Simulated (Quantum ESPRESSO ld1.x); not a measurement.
Question: Pa45+, 46 electrons, occupied as [Kr] 4d10. All-electron calculation, scalar-relativistic Kohn-Sham, LDA (Slater exchange, VWN5 correlation), spin-polarised, spherical densities, point nucleus. Program: ld1.x of Quantum ESPRESSO 7.5. Some entries of the table are withheld. Estimate them.

| orbital | occ. | eigenvalue (hartree) | <r^2> (bohr^2) |
|---|---|---|---|
| 1s | 2 | -4226.42 | 0.0002697 |
| 2s | 2 | -847.969 | 0.004038 |
| 2p | 6 | (1) | 0.003593 |
| 3s | 2 | -268.529 | 0.02555 |
| 3p | 6 | -232.602 | (2) |
| 3d | 10 | -201.411 | 0.02248 |
| 4s | 2 | -115.905 | (3) |
| 4p | 6 | (4) | 0.1183 |
| 4d | 10 | -90.8847 | 0.1199 |

Answer: 
(1) 2p eigenvalue (hartree): -719.379
(2) 3p <r^2> (bohr^2): 0.02715
(3) 4s <r^2> (bohr^2): 0.1059
(4) 4p eigenvalue (hartree): -103.120

Time and hardware: the run behind this took 0.88 s on one thread (processor not recorded).
